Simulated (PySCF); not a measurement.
Isomers of C6H10FNSi2, one GFN2-xTB conformer each. Single-point energies are computed at PBE0/pcSseg-1 (PySCF, gas phase, no added dispersion term), electronic only.

Question: Rank them by PBE0/pcSseg-1 energy, lowest first (kJ/mol).
A. `[CH3:1][SiH2:2][Si@H:3]([F:4])[c:5]1[cH:6][cH:7][cH:8][cH:9][n:10]1` with C1–Si2–Si3–F4 171°, Si2–Si3–C5–C6 134°
B. `[CH3:1][SiH2:2][Si@H:3]([F:4])[c:5]1[cH:6][cH:7][n:8][cH:9][cH:10]1` with C1–Si2–Si3–F4 146°, Si2–Si3–C5–C6 -75°

Answer: A (0.0), B (6.9).

Neighbours about 10 kJ/mol apart or less (C[SiH2][Si@H](F)c1ccccn1 and C[SiH2][Si@H](F)c1ccncc1) can change places with a better method, another conformer or zero-point energy. GFN2-xTB itself gives, in the same order: 0.0, 2.0. Both levels put the same isomer lowest.

Question: Which frontier levels, dipoles and rotational constants go with these structures?

Answer: 
```tsv
SMILES	HOMO (eV, PBE0/pcSseg-1)	LUMO (eV)	dipole (D)	A, B, C (MHz)
C[SiH2][Si@H](F)c1ccccn1	-7.39	-1.17	2.53	1514, 660.3, 486.3
C[SiH2][Si@H](F)c1ccncc1	-7.44	-1.33	2.37	1492, 630.8, 502.8
```

Question: As an exercise, what shares would exp(−E/RT) give at 1000 K from these electronic energies alone (no entropy, no degeneracies)?

Answer: RT = 8.314 kJ/mol: C[SiH2][Si@H](F)c1ccccn1 69.6 %, C[SiH2][Si@H](F)c1ccncc1 30.4 %.

Cost: two timed runs behind this (PBE0/pcSseg-1 NMR shielding; inputs of 20 atoms) took 1.9 min of wall time each, on one thread of Arm Neoverse N1. The hosts were shared with other jobs.
